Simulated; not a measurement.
Reactions of F3In (`[F][In]([F])[F]`).

Isolated molecules relaxed with PBE0-D4/def2-TZVP; ΔE leaves out vibrations. CCSD(T)/CBS adds triple-zeta CCSD(T) − MP2 to the extrapolated MP2 energy (def2 sets, frozen cores). This one scheme is used for every species. def2 core potentials past Kr. For I, In, Se, Sn outer-core shells are correlated without core-valence functions, which leaves a few kJ/mol of doubt a bond. Scalar relativity is left out up to krypton. One conformer a species, not always the lowest. Close contacts that the SMILES don't draw, and that count in the energies: F···In 2.52 Å in `[F][In]([F])[O]CC(F)(F)F`.

```tsv
reaction	CCSD(T)/CBS(def2) (kcal/mol)
`[F][In]([F])[F]` + H₂Se → `[F][In]([F])[SeH]` + H–F	-20.1
`[F][In]([F])[F]` + `C#CCCCC` → `C#[C][In]([F])[F]` + `CCCCF`	16.2
`[F][In]([F])[F]` + `CC(C)(C)[NH][Sn]([Cl])([Cl])[Cl]` → `CC(C)(C)[NH][In]([F])[F]` + `[F][Sn]([Cl])([Cl])[Cl]`	-2.5
`[F][In]([F])[F]` + `C[SeH]` → `C[Se][In]([F])[F]` + H–F	-20.1
`[F][In]([F])[F]` + H₂ → `[F][InH][F]` + H–F	?
`[F][In]([F])[F]` + `COCC#N` → `N#[C][In]([F])[F]` + `COCF`	10.5
`[F][In]([F])[F]` + `CO[SiH](C)O` → `[CH3][In]([F])[F]` + `CO[SiH](O)F`	-31.7
`[F][In]([F])[F]` + `OCC(F)(F)F` → `[F][In]([F])[O]CC(F)(F)F` + H–F	0.3
`[F][In]([F])[F]` + `FC(F)(F)CI` → `[F][In]([F])[I]` + `FCC(F)(F)F`	?
`[F][In]([F])[F]` + NH₃ → `[NH2][In]([F])[F]` + H–F	?
```

**Question.** Fill in the missing values. (Estimate.)

**Answer.** The calculation gave: `[F][In]([F])[F]` + H₂ → `[F][InH][F]` + H–F: -0.1 kcal/mol; `[F][In]([F])[F]` + `FC(F)(F)CI` → `[F][In]([F])[I]` + `FCC(F)(F)F`: -14.1 kcal/mol; `[F][In]([F])[F]` + NH₃ → `[NH2][In]([F])[F]` + H–F: +4.5 kcal/mol.

Largest T1 diagnostic: 0.018, for `[F][In]([F])[F]`.

Wall-clock times of runs on species here (2 to 19 atoms): PBE0-D4/def2-TZVP relaxation (27 runs), 0.15 to 72 s each on 2 to 6 threads, plus one NVIDIA H100 GPU for 5 of the runs; PBE0-D4/def2-TZVP vibrational analysis (24 runs), 0.15 s to 5.5 min each on 2 to 4 threads, plus one NVIDIA H100 GPU for 2 of the runs. They ran on various AMD EPYC, Arm Neoverse and Intel Xeon processors (where recorded). Some hosts and some GPUs were shared, and the program was a development build.
